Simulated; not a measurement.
Values are calculated unless marked as measured or tabulated.
Polarisability of the uranium ion U2+, [Rn] 5f4, at imaginary frequency. Level of theory: scalar-relativistic Kohn-Sham, LDA (Slater exchange, Perdew-Wang correlation), spin-polarised, spherical densities, finite nucleus; open shells are filled with parallel spins first (spin-orbit coupling, left out, can overturn this in heavy ions); Fermi nuclear charge, rms radius 5.8571 fm (a radial shooting solver on a logarithmic mesh with Libxc functionals). Response by self-consistent Sternheimer equations with the Hartree and adiabatic LDA kernel, the relativistic mass of each level held fixed and spin-orbit coupling left out.

w (hartree)  alpha1(iw) (bohr^3)
0.00266                    26.51
0.0143                     24.95
0.0360                     19.92
0.0697                     15.06
0.118                      12.57
0.186                      11.33
0.280                      10.44
0.413                      9.405
0.605                      8.010
0.892                      6.227
1.35                       4.283
2.12                       2.548
3.59                       1.271
6.94                      0.4795
17.5                      0.1091

Static values: alpha1 = 26.58 bohr^3 (3.938 angstrom^3; uncoupled 108.0).

Run time: the calculation behind this took 6 s on one thread (processor not recorded).
